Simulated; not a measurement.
One composition, many first guesses: S7. Multiplicity 1 throughout.

A. pentagonal bipyramid
B. zigzag chain
C. linear chain
D. planar ring
E. capped octahedron

Problem. From which guess does PBE0-D3(BJ)/def2-TZVP, restricted reach the lowest energy?

Solution. D (final structure: network as at the start; three-dimensional, 7 bonds (7 S with 2 neighbours) s1ssssss1; Cs). This is the boat conformer of the ring; none of the five guesses reached the chair, the known form of S7.

```
                                                                                                                                                       first stationary point                                                                                  final structure  point group  ΔE (kcal/mol)
-  --------------------------------------------------------------------------------------------------------------------------------------------------------------------------  -----------------------------------------------------------------------------------------------  -----------  -------------
A                                                                                    first-order saddle (Cs; mode on S; against the end: another conformation or arrangement)                                                 complex of S4 + S3 (closest contact S···S 3.5 Å)           C1           50.3
B                                                                                                                                  saddle of order 2 or more (C2v; mode on S)  three-dimensional, 7 bonds (2 S with 1 neighbour, 3 S with 2 neighbours, 2 S with 3 neighbours)           C1           41.6
C                            saddle of order 5 (D∞h; mode on S; against the end: S–S 1.90/2.00/2.17 against 1.91/2.04/2.05/2.06 Å; sorted bond angles differing by up to 76°)                                              network as at the start; a bent chain S–S–S–S–S–S–S           C1           32.1
D  saddle of order 4 (D7h; mode on S; against the end: S–S 2.09 Å against uneven lengths; sorted bond angles differing by up to 26°; S–S–S–S torsions 0° against 0/41/71/85°)            network as at the start; three-dimensional, 7 bonds (7 S with 2 neighbours) s1ssssss1           Cs            0.0
E                                                                                                                                                                     minimum  three-dimensional, 7 bonds (1 S with 1 neighbour, 5 S with 2 neighbours, 1 S with 3 neighbours)           Cs           16.1
```

A symmetric start tends to keep its symmetry and may stop on a saddle point; such points were followed down their imaginary modes. ΔE is the electronic energy of the final structure above the lowest one found. Bonds are judged by distance (1.2 times the sum of covalent radii, 1.32 for bridging hydrogen, 1.5 where pieces are held stiffly; atoms across a flat four-ring of two O, N, S or halogen bridges, and doubly bridged s-block atoms, are not joined). An optimiser finds the nearest stationary point, so a lower structure may exist.
The multiplicity was held at 1; other spin states were not compared, and one may lie lower.
A: Distances between the pieces and their soft modes are only loosely converged.
C: Runs at its linear first point give bends that are not degenerate, as for one component of a Π or Δ state.
